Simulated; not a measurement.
Coupled-cluster diagnostics for Ti₂C₂.

Geometry of the singlet (PBE0-D4/def2-SVP):

```xyz
4

Ti   -1.065    2.035   -1.369
Ti   -0.311    0.596   -0.401
C     0.434   -0.830    0.558
C     0.942   -1.801    1.212
```

Correlated methods freeze 12 core orbitals; core or outer-core shells of Ti are correlated, in sets that lack core-valence functions. Another isomer (quintet) lies 3.12 eV lower at PBE0-D4/def2-TZVP; other spin states weren't run for this one.

(1) Estimate the CCSD(T) correlation energy, the shares of MP2 and (T), T1 and the reference's ⟨S²⟩ for: charge 0, singlet, own geometry in def2-TZVPP; and the rough time on 2 threads of Arm Neoverse V1 on a shared host.

Answers

(1) 
| state | basis | correlation (eV) | MP2 share (%) | (T) share (%) | T1 | ⟨S²⟩ (pure) | wall time | remarks |
| --- | --- | --- | --- | --- | --- | --- | --- | --- |
| charge 0, singlet, own geometry | def2-TZVPP | -33.460 | 97.4 | 7.5 | 0.057 | 0.00 (0.00) | 4 min | large T1, restricted SCF unstable |
Customary marks for T1 are 0.02 (closed shells), 0.045 (open shells) and about 0.05 (3d metals). T1 exceeds 0.02 in 1 of 1 rows and 0.045 in 1; the higher it lies, the less the single-reference result can be trusted.
